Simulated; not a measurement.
Results of a calculation; reference values are marked as such.
The molybdenum ion Mo3+, configuration [Kr] 4d3 (the NIST ground configuration).

Level of theory: scalar-relativistic Kohn-Sham, r2SCAN, spin-unpolarised, spherical densities, finite nucleus; meta-GGA in the generalised Kohn-Sham scheme; Fermi nuclear charge, rms radius 4.4091 fm (a radial shooting solver on a logarithmic mesh with Libxc functionals).

Energy parts (hartree):
| part | energy |
|---|---|
| total | -4047.34904 |
| kinetic | 4173.34423 |
| electron-nucleus | -9707.45032 |
| Hartree | 1609.72952 |
| exchange-correlation | -122.97247 |

Orbitals (lengths in bohr, moments of r in powers of bohr; <r^-3> diverges for s and p1/2; r(max) is where P^2 peaks):
orbital  occ.  eigenvalue (hartree)  <r^-3>   r(max)
1s          2             -731.2661       -  0.02287
2s          2             -104.7708       -   0.1295
2p          6             -93.69770    2552   0.1036
3s          2             -19.03191       -   0.3830
3p          6             -15.36733   425.8   0.3768
3d         10              -9.42458   56.29   0.3234
4s          2              -3.60625       -   0.9877
4p          6              -2.61325   61.73    1.066
4d          3              -1.19963   5.029    1.306
5s          0              -0.94424       -    2.495
5p          0              -0.72162   9.162    2.904

The highest occupied level is 4d at -32.644 eV. For comparison, the ionisation energy in NIST's Atomic Spectra Database is 40.3 eV (semi-empirical). In exact Kohn-Sham theory the highest level is minus the ionisation energy, but local and semilocal functionals leave it too shallow, through self-interaction and a potential that decays too fast; potentials with the right tail come closer.

Beside tabulated values, note that spin-unpolarised runs miss the spin-polarisation part of the exchange energy of open shells.

The run behind this needed 0.19 s of wall time on one thread (processor not recorded).
